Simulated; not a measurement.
Reactions of Cl2GeH4OSi (`O[SiH](Cl)[GeH2][Cl]`).

Isolated molecules relaxed with PBE0-D4/def2-TZVP; ΔE leaves out vibrations. CBS: MP2 limit from def2 TZ/QZ plus the TZ coupled-cluster correction, frozen cores. This one scheme is used for every species, atoms too. For atomizations the MP2-based limit and the directly extrapolated one differ by several kJ/mol either way, and by 10 to 25 for some Ge, Se and Sn compounds, so smaller differences from it don't rank the levels. Open shells (•) are unrestricted, without spin–orbit coupling. Spin–orbit coupling would lower the free atoms: a little for Cl, O, Si; clearly for Ge. Elements past krypton have def2 core potentials. Bonds to Ge, Mo are less sure, by a few kJ/mol each and by 10 to 20 or more in all where they break to atoms, as the def2 sets lack core-valence functions. Scalar relativity is left out up to krypton. One conformer a species, not always the lowest.

Order these by ΔE at CCSD(T)/CBS, lowest first. (An estimate is asked.)
A. `O[SiH](Cl)[GeH2][Cl]` → `[GeH2]` + `O[SiH](Cl)Cl`
B. `O[SiH](Cl)[GeH2][Cl]` → `[OH][Ge]([SiH3])([Cl])[Cl]`
C. `O[SiH](Cl)[GeH2][Cl]` + `C[SiH2]N[SiH2]O` → `O[SiH2]N[SiH](O)Cl` + `C[SiH2][GeH2][Cl]`
D. `O[SiH](Cl)[GeH2][Cl]` → 2 Cl• + Ge• + 4 H• + O• + Si•
E. `O[SiH](Cl)[GeH2][Cl]` + `C[O][Mo](=[O])([OH])([Cl])[Cl]` → `[OH][GeH2][SiH](O)Cl` + `C[O][Mo](=[O])([Cl])([Cl])[Cl]`
F. `O[SiH](Cl)[GeH2][Cl]` → `Cl[SiH2][O][GeH2][Cl]`
G. `O[SiH](Cl)[GeH2][Cl]` + `CBF` → `[F][GeH2][Cl]` + `CB[SiH](O)Cl`

F (-9.1 kcal/mol), C (-6.3 kcal/mol), E (+8.9 kcal/mol), B (+17.1 kcal/mol), G (+30.4 kcal/mol), A (+35.0 kcal/mol), D (+681.2 kcal/mol).

Largest T1 diagnostic: 0.025, for `C[O][Mo](=[O])([Cl])([Cl])[Cl]`.

Wall times of runs on species here (3 to 14 atoms): PBE0-D4/def2-TZVP relaxation (14 runs), 2.7 to 90 s each on 2 to 4 threads, plus one NVIDIA H100 GPU for 3 of the runs; PBE0-D4/def2-TZVP vibrational analysis (10 runs), 3 s to 3.8 min each on 2 to 4 threads, plus one NVIDIA H100 GPU for 2 of the runs. They ran on various AMD EPYC, Arm Neoverse and Intel Xeon processors (where recorded). Some hosts and some GPUs were shared with other jobs. The program was a development build.
